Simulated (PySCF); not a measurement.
Intended: C$_{2}$H$_{9}$NOSi, singlet, at a GFN2-xTB geometry, BHANDHLYP/6-31G (PySCF).

The PySCF input:
```python
from pyscf import gto, scf, dft

mol = gto.M(
    atom='''
Si    0.312556    0.127297   -0.463401
C     1.887554   -0.915005   -0.309275
N     0.359202    1.733085    0.187368
O    -0.766951   -0.747428    0.380255
C    -2.104879   -0.430676    0.616102
H    -0.084718    0.341137   -1.859320
H     1.775878   -1.883669   -0.783731
H     2.160315   -1.088483    0.727509
H     2.718572   -0.408465   -0.789963
H     0.975346    2.407142   -0.235882
H     0.391489    1.835758    1.190471
H    -2.696511   -0.574412   -0.291392
H    -2.478071   -1.095863    1.396355
H    -2.212937    0.606617    0.938982
''',
    basis='6-31g',
    charge=0,
    spin=0,
    verbose=4,
)

mf = dft.RKS(mol)
mf.xc = '0.5*HF + B88, LYP'
mf.kernel()
```

It wrote (shortened):

```
PySCF version 2.14.0

[INPUT] verbose = 4
[INPUT] num. atoms = 14
[INPUT] num. electrons = 50
[INPUT] charge = 0
[INPUT] spin (= nelec alpha-beta = 2S) = 0
[INPUT] symmetry False subgroup None
[INPUT] Mole.unit = angstrom
[INPUT] Symbol           X                Y                Z      unit          X                Y                Z       unit  Magmom
[...]
nuclear repulsion = 252.95559339586
number of shells = 45
number of NR pGTOs = 170
number of NR cGTOs = 67
basis = 6-31g
ecp = {}

******** <class 'pyscf.dft.rks.RKS'> ********
method = RKS
initial guess = minao
damping factor = 0
level_shift factor = 0
DIIS = <class 'pyscf.scf.diis.CDIIS'>
diis_start_cycle = 1
diis_space = 8
diis_damp = 0
SCF conv_tol = 1e-09
SCF conv_tol_grad = None
SCF max_cycles = 50
direct_scf = True
direct_scf_tol = 1e-13
XC library pyscf.dft.libxc version 7.1.2
    S. Lehtola, C. Steigemann, M. J. T. Oliveira, and M. A. L. Marques,  SoftwareX 7, 1–5 (2018)
XC functionals = 0.5*HF + B88, LYP
    A. D. Becke,  Phys. Rev. A 38, 3098 (1988)
    C. Lee, W. Yang, and R. G. Parr,  Phys. Rev. B 37, 785 (1988)
    B. Miehlich, A. Savin, H. Stoll, and H. Preuss,  Chem. Phys. Lett. 157, 200 (1989)
radial grids:
    Treutler-Ahlrichs [JCP 102, 346 (1995); DOI:10.1063/1.469408] (M4) radial grids

becke partition: Becke, JCP 88, 2547 (1988); DOI:10.1063/1.454033
pruning grids: <function nwchem_prune>
grids dens level: 3
symmetrized grids: False
atomic radii adjust function: <function treutler_atomic_radii_adjust>
small_rho_cutoff = 0
Set gradient conv threshold to 3.16228e-05
Initial guess from minao.
tot grids = 163672
init E= -525.645713239309
[...]
cycle= 1 E= -525.273254799652  delta_E= 0.372  |g|= 1.23  |ddm|= 3.36
[...]
cycle= 2 E= -525.310242067122  delta_E= -0.037  |g|= 1.19  |ddm|= 1.91
[...]
cycle= 3 E= -525.601934082991  delta_E= -0.292  |g|= 0.0996  |ddm|= 1.05
[...]
cycle= 4 E= -525.603838201397  delta_E= -0.0019  |g|= 0.0403  |ddm|= 0.102
[...]
cycle= 5 E= -525.604223747959  delta_E= -0.000386  |g|= 0.00577  |ddm|= 0.038
[...]
cycle= 6 E= -525.604232560076  delta_E= -8.81e-06  |g|= 0.00163  |ddm|= 0.00641
[...]
cycle= 7 E= -525.604233518154  delta_E= -9.58e-07  |g|= 0.000267  |ddm|= 0.00232
[...]
cycle= 8 E= -525.604233549749  delta_E= -3.16e-08  |g|= 0.000101  |ddm|= 0.000506
[...]
cycle= 9 E= -525.6042335529  delta_E= -3.15e-09  |g|= 1.46e-05  |ddm|= 0.000114
[...]
cycle= 10 E= -525.604233552978  delta_E= -7.78e-11  |g|= 2.32e-06  |ddm|= 2.67e-05
[...]
Extra cycle  E= -525.604233552986  delta_E= -8.64e-12  |g|= 1.01e-06  |ddm|= 4.99e-06
converged SCF energy = -525.604233552986
```

What went wrong, and how is it mended?

The exchange weights add up to more than one. The run ends without an error, but with the wrong result: -525.60423 Eh against -500.89256 Eh for the correct input (-24.71 Eh). Signs: functional in use 0.5*HF + B88, LYP in place of bhandhlyp. Mend: '0.5*HF + 0.5*B88, LYP'.
```diff
 mf = dft.RKS(mol)
-mf.xc = '0.5*HF + B88, LYP'
+mf.xc = 'bhandhlyp'
 mf.kernel()
```
